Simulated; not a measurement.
`OC[SiH](O)F` + `C1N[SiH2]O1` → `OCN1CO[SiH2]1` + `O[SiH2]F`  (substitution at a C–Si bond)

Isolated molecules relaxed with PBE0-D4/def2-TZVP; ΔE leaves out vibrations. CCSD(T)/CBS adds triple-zeta CCSD(T) − MP2 to the extrapolated MP2 energy (def2 sets, frozen cores). Functionals use def2-TZVPP. Each species was taken in one conformer, which may not be the lowest.

Is it downhill or uphill in electronic energy at CCSD(T)/CBS, and by how much? (An estimate is asked.)

Computed: Uphill: ΔE = +5.3 kcal/mol.

What do these levels give: PBE-D4, r2SCAN-D4, ωB97M-V, MP2/def2-QZVPP, SCS-MP2/def2-QZVPP, MP2/CBS(def2)? (An estimate is asked.)

Computed: PBE-D4 5.4, r2SCAN-D4 5.8, ωB97M-V 5.9, MP2/def2-QZVPP 4.7, SCS-MP2/def2-QZVPP 4.3, MP2/CBS(def2) 5.1 kcal/mol.

Largest T1 diagnostic among the species: 0.011.

In def2-TZVPP, CCSD(T) changes the Hartree–Fock value by +1.7 kcal/mol (the triples alone add +0.0 kcal/mol) and MP2 changes it by +1.5 kcal/mol.

Wall-clock times of runs on species here: PBE0-D4/def2-TZVP vibrational analysis (3 runs), 38 s to 2 min each. They ran on 2 to 4 threads of Arm Neoverse V1 (where recorded). Some shared hosts; development build.
